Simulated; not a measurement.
All-electron atom: the tellurium ion Te4+ in [Ar] 3d10 4s2 4p5 4d10 5s2 5d1 (not the ground configuration).

All-electron calculation, Dirac Kohn-Sham, PBE, spin-unpolarised, spherical densities, point nucleus; open shells are shared between the two j in proportion to 2j + 1. Program: a radial shooting solver on a logarithmic mesh with Libxc functionals.

Energy parts (eV):
part                       energy
total                 -184723.084
kinetic                195371.403
electron-nucleus      -446104.031
Hartree                 70744.390
exchange-correlation    -4734.846

Orbitals (lengths in bohr, moments of r in powers of bohr; r(max) is where P^2 peaks):
[
 {"orbital": "1s1/2", "occ.": "2", "eigenvalue (eV)": "-31668.15", "r(max)": "0.01793", "<r^2>": "0.001048", "<1/r>": "55.58", "<r>": "0.02781"},
 {"orbital": "2s1/2", "occ.": "2", "eigenvalue (eV)": "-4904.512", "r(max)": "0.1015", "<r^2>": "0.01687", "<1/r>": "12.94", "<r>": "0.1194"},
 {"orbital": "2p1/2", "occ.": "2", "eigenvalue (eV)": "-4598.986", "r(max)": "0.07794", "<r^2>": "0.01250", "<1/r>": "12.93", "<r>": "0.1008"},
 {"orbital": "2p3/2", "occ.": "4", "eigenvalue (eV)": "-4324.409", "r(max)": "0.08264", "<r^2>": "0.01379", "<1/r>": "11.96", "<r>": "0.1064"},
 {"orbital": "3s1/2", "occ.": "2", "eigenvalue (eV)": "-1022.611", "r(max)": "0.2928", "<r^2>": "0.1184", "<1/r>": "4.605", "<r>": "0.3217"},
 {"orbital": "3p1/2", "occ.": "2", "eigenvalue (eV)": "-896.9710", "r(max)": "0.2792", "<r^2>": "0.1132", "<1/r>": "4.514", "<r>": "0.3121"},
 {"orbital": "3p3/2", "occ.": "4", "eigenvalue (eV)": "-845.7619", "r(max)": "0.2897", "<r^2>": "0.1214", "<1/r>": "4.277", "<r>": "0.3235"},
 {"orbital": "3d3/2", "occ.": "4", "eigenvalue (eV)": "-624.1692", "r(max)": "0.2360", "<r^2>": "0.1028", "<1/r>": "4.128", "<r>": "0.2945"},
 {"orbital": "3d5/2", "occ.": "6", "eigenvalue (eV)": "-613.4580", "r(max)": "0.2391", "<r^2>": "0.1052", "<1/r>": "4.067", "<r>": "0.2981"},
 {"orbital": "4s1/2", "occ.": "2", "eigenvalue (eV)": "-219.6444", "r(max)": "0.6991", "<r^2>": "0.6503", "<1/r>": "1.850", "<r>": "0.7588"},
 {"orbital": "4p1/2", "occ.": "1.66667", "eigenvalue (eV)": "-176.1231", "r(max)": "0.7184", "<r^2>": "0.7153", "<1/r>": "1.742", "<r>": "0.7926"},
 {"orbital": "4p3/2", "occ.": "3.33333", "eigenvalue (eV)": "-166.1534", "r(max)": "0.7422", "<r^2>": "0.7647", "<1/r>": "1.667", "<r>": "0.8197"},
 {"orbital": "4d3/2", "occ.": "4", "eigenvalue (eV)": "-96.0657", "r(max)": "0.7953", "<r^2>": "1.004", "<1/r>": "1.427", "<r>": "0.9287"},
 {"orbital": "4d5/2", "occ.": "6", "eigenvalue (eV)": "-94.4872", "r(max)": "0.8036", "<r^2>": "1.026", "<1/r>": "1.408", "<r>": "0.9389"},
 {"orbital": "5s1/2", "occ.": "2", "eigenvalue (eV)": "-58.0885", "r(max)": "1.653", "<r^2>": "3.636", "<1/r>": "0.7305", "<r>": "1.804"},
 {"orbital": "5d3/2", "occ.": "0.4", "eigenvalue (eV)": "-28.9043", "r(max)": "2.395", "<r^2>": "7.946", "<1/r>": "0.4852", "<r>": "2.658"},
 {"orbital": "5d5/2", "occ.": "0.6", "eigenvalue (eV)": "-28.7023", "r(max)": "2.415", "<r^2>": "8.060", "<1/r>": "0.4815", "<r>": "2.677"}
]

The highest occupied level is 5d5/2 at -28.702 eV. The density falls to 0.001 e/bohr^3 at r = 3.82 bohr. Summed over all electrons, <r^2> = 32.61 bohr^2, which gives a Langevin (diamagnetic) susceptibility term of -25.8 x 10^-6 cm^3/mol.

Cost: the run behind this took 0.19 s (wall time) on one thread (processor not recorded).
